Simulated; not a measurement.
All-electron atom: Bk4+ in [Rn] 5f7. Method: non-relativistic Kohn-Sham, PBE, spin-unpolarised, spherical densities, point nucleus; relativity is left out, which matters for an element this heavy; computed with a radial shooting solver on a logarithmic mesh with Libxc functionals.

Unscreened Slater integrals over Kohn-Sham orbitals (eV).

\begin{tabular}{lr}
integral & value \\ \hline
F0(5f,5f) & 23.733 \\
F2(5f,5f) & 11.993 \\
F4(5f,5f) & 7.9027 \\
F6(5f,5f) & 5.8294 \\
F0(5f,6p) & 17.181 \\
F2(5f,6p) & 7.0262 \\
G2(5f,6p) & 3.7023 \\
G4(5f,6p) & 2.8884 \\
F0(5f,6s) & 18.446 \\
G3(5f,6s) & 4.0591 \\
F0(5f,5d) & 26.702 \\
F2(5f,5d) & 13.240 \\
F4(5f,5d) & 8.7096 \\
G1(5f,5d) & 16.179 \\
G3(5f,5d) & 10.083 \\
G5(5f,5d) & 7.2261 \\
F0(6p,6p) & 14.762 \\
F2(6p,6p) & 8.1600 \\
F0(6p,6s) & 15.425 \\
G1(6p,6s) & 10.705 \\
F0(6p,5d) & 18.046 \\
F2(6p,5d) & 5.7499 \\
G1(6p,5d) & 1.4529 \\
G3(6p,5d) & 1.4626 \\
F0(6s,6s) & 16.220 \\
F0(6s,5d) & 19.537 \\
G2(6s,5d) & 2.0237 \\
F0(5d,5d) & 31.118 \\
F2(5d,5d) & 16.521 \\
F4(5d,5d) & 11.293 \\
\end{tabular}

Derived for the open shells (J is the average intra-shell exchange parameter used in DFT+U). 5f: F4/F2 = 0.659, F6/F2 = 0.486, J = (286 F2 + 195 F4 + 250 F6)/6435 = 0.9990 eV.

Time and hardware: the calculation behind this took 0.19 s (wall time) on one thread (processor not recorded).
